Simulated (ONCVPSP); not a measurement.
# Building the ONCV potential for Pu (PBE, scalar-relativistic).

* Element: plutonium
* Generator: ONCVPSP 4.0.1
* Type: optimised norm-conserving Vanderbilt (ONCV)
* Functional: PBE
* Relativity: scalar-relativistic
* Frozen core: [Xe] 4f14 5d10
* Valence charge: 16
* Reference configuration: 5f6 6s2 6p6 7s2
* Partial waves: 6s+7s: rc 2.70 bohr, ncon 4, nbas 8, qcut 5.6 1/bohr, 2 projectors; 6p: rc 2.05 bohr, ncon 4, nbas 8, qcut 3.2 1/bohr, 2 projectors, debl 1.9 Ha; d scattering state at 0.02 Ha: rc 2.20 bohr, ncon 4, nbas 8, qcut 4.4 1/bohr, 2 projectors, debl 0.6 Ha; 5f: rc 1.60 bohr, ncon 3, nbas 7, qcut 8.9 1/bohr, 1 projector
* Local potential: polynomial inside 1.20 bohr (lpopt 5, dvloc0 1 Ha)
* Core correction: Teter function, fcfact 3.75, rcfact 1.4

In the d channel the program set the typed energies aside and used 0.050, 0.650 Ha.

All-electron outer shells of the reference configuration (PBE, scalar-relativistic, ld1.x):

| shell | level (eV) | outermost node (bohr) | outermost maximum (bohr) |
| --- | --- | --- | --- |
| 6s | -49.01 | 0.75 | 1.29 |
| 6p | -22.38 | 0.85 | 1.56 |
| 7s | -3.85 | 1.69 | 3.47 |
| 5f | -1.97 | 0.42 | 0.99 |

Calculated quality:

* Cutoffs needed: 35 Ha and 48 Ha (the cutoffs (Ha) at which the residual kinetic energy of the hardest occupied pseudo-wave falls to 1 and 0.1 mHa per electron)
* Ghost test: ghosts flagged at negative energy: s at -142.4 eV; GHOST(+) flagged for p at 23.7 eV, d at 77.2 eV; a true bound ghost makes a file unfit for plane-wave use
* Configuration tests: 2 of 4 tests not solved or not reliable
* rms error of d²Exc/dni dnj: 5.19 mHa without and 1.87 mHa with the model core

Generation and tests took about 4.8 s on one core of a shared server CPU.
